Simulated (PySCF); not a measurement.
Ga2(mu-F)2(H)4 (F2Ga2H4), SMILES [F][GaH2].[GaH2][F] (of the two monomers; the molecule is their bridged dimer), neutral, multiplicity 1. Atoms are numbered in the order given.

```xyz
8

Ga     0.0000     0.0000     1.5097
Ga     0.0000     0.0000    -1.5097
F      0.0000    -1.2413     0.0000
H      1.4386     0.0000     2.1032
H     -1.4386     0.0000     2.1032
F      0.0000     1.2413     0.0000
H      1.4386     0.0000    -2.1032
H     -1.4386     0.0000    -2.1032
```

The structure is a stationary point at B3LYP-D3(BJ)/def2-SVP. The isomer is the one that the SMILES or the coordinates give; other isomers of the formula were not compared.

Method: B3LYP/def2-TZVP in PySCF.

Isolated molecule, no solvent.

Q: Estimate the frontier levels, gap, dipole moment and polarisability. (Estimate from the structure and the level; the computed values follow.)

A: 
```json
{
 "highest_occupied_level": "-8.59 eV",
 "lowest_empty_level": "-1.09 eV",
 "orbital_gap": "7.50 eV",
 "dipole_moment": "0.00 D",
 "quadrupole, principal values (traceless, Buckingham form, about the centre of nuclear charge)": "-4.37, -0.59, 4.96 D·Å",
 "mean_static_polarisability": "54.3 bohr³ (8.05 Å³)",
 "polarisability_principal_values": "43.1, 59.7, 60.2 bohr³"
}
```
